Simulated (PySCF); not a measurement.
Lowest triplet excitation (TDA) (eV) of eight silicon and germanium compounds: TDDFT-PBE beside TDDFT-LC-ωPBE, computed with PySCF for isolated molecules in the bases named; differences from unrounded values. The eight are the first of their class met in an unordered collection, after screening for sound electronic states; none was chosen by its value. Each molecule has one DFT geometry for both levels.

```json
[
 {"molecule": "C₄H₇FSi, SMILES C(=C)/C=C(\\F)[SiH3]", "basis": "def2-SVPD", "TDDFT-LC-ωPBE": "3.01", "TDDFT-PBE": "3.04", "difference": "0.03"},
 {"molecule": "C₄H₇FSi, SMILES C(=C)=C[Si@H](C)F", "basis": "def2-SVPD", "TDDFT-LC-ωPBE": "4.37", "TDDFT-PBE": "4.51", "difference": "0.14"},
 {"molecule": "C2H8F2Si2, SMILES C(F)(C[SiH2][SiH3])F", "basis": "def2-SVPD", "TDDFT-LC-ωPBE": "6.44", "TDDFT-PBE": "5.97", "difference": "-0.47"},
 {"molecule": "C2H4FNOSi, SMILES O=C=N[SiH2]CF", "basis": "def2-SVPD", "TDDFT-LC-ωPBE": "6.57", "TDDFT-PBE": "6.10", "difference": "-0.47"},
 {"molecule": "C4H7NSi, SMILES C/C(C#N)=C/[SiH3]", "basis": "def2-SVPD", "TDDFT-LC-ωPBE": "3.38", "TDDFT-PBE": "3.45", "difference": "0.07"},
 {"molecule": "C3H8OSi, SMILES [SiH2](C)CC=O", "basis": "def2-SVPD", "TDDFT-LC-ωPBE": "3.67", "TDDFT-PBE": "3.55", "difference": "-0.12"},
 {"molecule": "BGe2H7, SMILES [GeH3][BH][GeH3]", "basis": "def2-SVPD", "TDDFT-LC-ωPBE": "2.84", "TDDFT-PBE": "2.62", "difference": "-0.22"},
 {"molecule": "CH₈N₂Si₃, SMILES C1=N[SiH2][SiH2]N[SiH2]1", "basis": "def2-SVPD", "TDDFT-LC-ωPBE": "2.63", "TDDFT-PBE": "2.44", "difference": "-0.18"}
]
```

TDDFT-PBE lies below TDDFT-LC-ωPBE in 5 and above it in 3 of the eight; the mean signed difference is -0.15 and the largest -0.47 eV.
